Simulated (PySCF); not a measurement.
Which level of theory gave which numbers?

[Cu(OH)2]- (charge -1 and singlet state).
Cartesian coordinates in Å at the PBE0-D3(BJ)/def2-SVP level; atoms count from 1:
```xyz
5
CuH2O2 angstrom
Cu    -0.002   -0.001    0.000
O      0.006    0.001    1.830
H     -0.405    0.846    2.051
O     -0.012   -0.004   -1.830
H      0.414   -0.842   -2.051
```

The closed-shell ground state was solved 3 times with PySCF (density fitting, gas phase), always in the pcSseg-1 (pcSseg-2 on Cu) basis (117 functions), with these functionals: B3LYP, PBE and PBE0. Where the HOMO energy is positive, the finite basis confines the outermost electrons. No diffuse functions stand in pcSseg-1 (pcSseg-2 on Cu), which bears on an anion's orbital energies.

| row | total energy (Eh) | HOMO (eV) | LUMO (eV) |
| --- | --- | --- | --- |
| P | -1791.8811 | 1.99 | 5.09 |
| Q | -1791.8582 | 0.04 | 6.03 |
| R | -1792.3278 | 0.34 | 5.70 |

Task: Which functional belongs to which row?

Result: P = PBE, Q = PBE0, R = B3LYP. By rising HOMO–LUMO gap: PBE (GGA) 3.10 eV; B3LYP (global hybrid, 20 % exact exchange) 5.36 eV; PBE0 (global hybrid, 25 % exact exchange) 5.99 eV. Total energies of different functionals aren't bounds to one another; each is stationary for its own functional.

Wall times with 5 atoms in the input: B3LYP/pcSseg-1 Cu:pcSseg-2 NMR shielding, 4.6 s; PBE0/pcSseg-1 Cu:pcSseg-2 NMR shielding, 6.8 s; PBE/pcSseg-1 Cu:pcSseg-2 NMR shielding, 8.2 s. They ran on one thread (processor not recorded). The times give a sense of scale, and aren't a controlled comparison.
